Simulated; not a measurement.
`BO[SiH2]B` + CH₃OH → `B[SiH2]OC` + `BO`  (ligand exchange at the Si–O bond)

Calculated with an electronic-structure code (gas phase, PBE0-D4/def2-TZVP geometries, no zero-point term in ΔE). CCSD(T)/CBS is the MP2 limit (def2-TZVPP, def2-QZVPP) plus CCSD(T) − MP2 in def2-TZVPP, frozen cores. This one scheme is used for every species. Functionals use def2-TZVPP. HSE06 is defined as in plane-wave codes. Each species was taken in one conformer, which may not be the lowest.

(1) Is it downhill or uphill in electronic energy at CCSD(T)/CBS, and by how much? (An estimate is asked.)

(2) What do these levels give: HSE06-D4, CAM-B3LYP-D4, CAM-B3LYP, LC-ωPBE, HF/def2-SVP, CCSD(T)/def2-TZVPP? (Best estimate.)

Largest T1 diagnostic among the species: 0.014.

Results:

(1) The program gave: Downhill: ΔE = -6.5 kJ/mol.

(2) The program gave: HSE06-D4 -8.2, CAM-B3LYP-D4 -8.0, CAM-B3LYP -7.6, LC-ωPBE -8.2, HF/def2-SVP -5.3, CCSD(T)/def2-TZVPP -8.0 kJ/mol.

Leaving LDA and LC-ωPBE aside and taking each functional with its dispersion term where it has one, the values, not all of them listed here, spread over 4.7 kJ/mol, from revPBE-D4 to BHLYP-D4. In def2-TZVPP, CCSD(T) changes the Hartree–Fock value by −5.7 kJ/mol (the triples alone add −1.1 kJ/mol) and MP2 changes it by −6.5 kJ/mol.

Wall-clock times of runs on species here (5 to 11 atoms): HSE06-D4/def2-TZVPP single point, 0.86 s; PBE0-D4/def2-TZVP vibrational analysis (4 runs), 13 s to 2.2 min each. They ran on 2 threads of Arm Neoverse V2 (where recorded). Some hosts were shared, so the times are rough. The program was a development build.
